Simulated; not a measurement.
Initial-state core-level shifts of neutral roentgenium when its valence configuration changes from [Rn] 5f14 6d10 7s1. Calculated with a radial shooting solver on a logarithmic mesh with Libxc functionals: scalar-relativistic Kohn-Sham, SCAN, spin-polarised, spherical densities, finite nucleus; open shells are filled with parallel spins first (spin-orbit coupling, left out, can overturn this in heavy ions); meta-GGA in the generalised Kohn-Sham scheme; Fermi nuclear charge, rms radius 6.05 fm (estimated from 0.836 A^(1/3) + 0.57 fm). Shifts are changes of the shell-averaged eigenvalues in eV (positive: less bound); the change of the density at the nucleus, which sets a Mossbauer isomer shift, is in e/bohr^3, on a base of 3.695e+07.

valence                     1s       3d       5s      6p  density at nucleus
5f14 6d10 7p1           -2.489   -2.440   -2.483  -2.614               -1401
5f13.5 6d10 7s0.5 7p1   -7.298   -7.943   -7.414  -4.605                -277
5f14 6d9 7s1 7p1        -4.047   -4.093   -4.064  -3.796                +176
5f13 6d10 7s1 7p1      -12.289  -13.639  -12.506  -6.755                +886
5f13.5 6d9 7s1.5 7p1    -9.184   -9.926   -9.307  -6.022               +1474
5f14 6d9 7s2            -1.750   -1.840   -1.771  -1.466               +1598
5f13 6d10 7s2           -9.969  -11.368  -10.179  -4.212               +2408
5f13.5 6d10 7s1 7p0.5   -6.123   -6.788   -6.241  -3.400                +432
5f13 6d9 7s2 7p1       -14.410  -15.864  -14.619  -8.335               +2757

Timing: 10 timed runs behind this needed 0.36 to 0.38 s of wall time each (median 0.37 s), on one thread (processor not recorded).
